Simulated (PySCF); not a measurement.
Isomers of C10H8O.

All values: PBE0/pcSseg-1 (PySCF) at GFN2-xTB geometries, gas phase, one conformer each.

Question: Rank by the lowest IAO charge on any atom, lowest value first.
A. `[CH:1]#[C:2][c:3]1[cH:4][cH:5][cH:6][cH:7][c:8]1[C:9]([CH3:10])=[O:11]` with C7–C8–C9–C10 -150°
B. `[CH:1]1=[CH:2][C@@H:3]2[C:4]([c:5]3[cH:6][cH:7][cH:8][o:9]3)=[CH:10][C@H:11]12` with C3–C4–C5–C6 -1°
C. `[CH3:1][C:2]#[C:3][C:4]#[C:5][CH2:6][c:7]1[cH:8][cH:9][cH:10][o:11]1` with C5–C6–C7–C8 62°

Answer: A (-0.476 e), C (-0.435 e), B (-0.228 e).

Question: Rank by HOMO–LUMO gap, highest first.
A. `[CH3:1][C:2]#[C:3][C:4]#[C:5][CH2:6][c:7]1[cH:8][cH:9][cH:10][o:11]1` with C5–C6–C7–C8 62°
B. `[CH:1]#[C:2][c:3]1[cH:4][cH:5][cH:6][cH:7][c:8]1[C:9]([CH3:10])=[O:11]` with C7–C8–C9–C10 -150°
C. `[CH:1]#[C:2][C:3]1=[CH:4]/[C:5](=[CH:6]/[C:7]([CH3:8])=[O:9])[C:10]1=[CH2:11]` with C5–C6–C7–C8 178°
D. `[cH:1]1[cH:2][cH:3][c:4](-[c:5]2[cH:6][cH:7][cH:8][o:9]2)[cH:10][cH:11]1` with C3–C4–C5–C6 180°
E. `[cH:1]1[cH:2][cH:3][c:4](-[c:5]2[cH:6][cH:7][o:8][cH:9]2)[cH:10][cH:11]1` with C3–C4–C5–C6 156°

Answer: A (6.11 eV), E (5.66 eV), B (5.41 eV), D (5.05 eV), C (4.36 eV).

All values together:

```tsv
SMILES	μ (D)	HOMO (eV)	LUMO (eV)	lowest IAO charge (e)	highest IAO charge (e)	lowest Hirshfeld charge (e)	highest Hirshfeld charge (e)
C1=C[C@@H]2C(c3ccco3)=C[C@H]12	0.69	-5.96	-0.98	-0.228 (O)	+0.173 (H)	-0.090 (C)	+0.065 (H)
c1ccc(-c2ccoc2)cc1	0.48	-6.35	-0.69	-0.227 (C)	+0.173 (H)	-0.090 (C)	+0.064 (H)
CC#CC#CCc1ccco1	0.81	-6.41	-0.30	-0.435 (C)	+0.187 (H)	-0.093 (C)	+0.065 (C/H)
C#CC1=C/C(=C/C(C)=O)C1=C	2.94	-6.80	-2.44	-0.477 (C)	+0.378 (C)	-0.222 (O)	+0.155 (C)
c1ccc(-c2ccco2)cc1	0.61	-6.05	-1.00	-0.232 (O)	+0.173 (H)	-0.089 (C)	+0.064 (H)
C#Cc1ccccc1C(C)=O	3.00	-7.26	-1.85	-0.476 (C)	+0.384 (C)	-0.230 (O)	+0.165 (C)
```

Conformers: `[CH:1]1=[CH:2][C@@H:3]2[C:4]([c:5]3[cH:6][cH:7][cH:8][o:9]3)=[CH:10][C@H:11]12` with C3–C4–C5–C6 -1°; `[cH:1]1[cH:2][cH:3][c:4](-[c:5]2[cH:6][cH:7][o:8][cH:9]2)[cH:10][cH:11]1` with C3–C4–C5–C6 156°; `[CH3:1][C:2]#[C:3][C:4]#[C:5][CH2:6][c:7]1[cH:8][cH:9][cH:10][o:11]1` with C5–C6–C7–C8 62°; `[CH:1]#[C:2][C:3]1=[CH:4]/[C:5](=[CH:6]/[C:7]([CH3:8])=[O:9])[C:10]1=[CH2:11]` with C5–C6–C7–C8 178°; `[cH:1]1[cH:2][cH:3][c:4](-[c:5]2[cH:6][cH:7][cH:8][o:9]2)[cH:10][cH:11]1` with C3–C4–C5–C6 180°; `[CH:1]#[C:2][c:3]1[cH:4][cH:5][cH:6][cH:7][c:8]1[C:9]([CH3:10])=[O:11]` with C7–C8–C9–C10 -150°.

Time and hardware: 6 timed runs behind this (PBE0/pcSseg-1 NMR shielding; inputs of 19 atoms) needed 38 s to 1.8 min of wall time each (median 46 s), on one thread of Arm Neoverse V1 or Intel Xeon Platinum 8488C (where recorded). Some hosts were shared, so the times are rough.
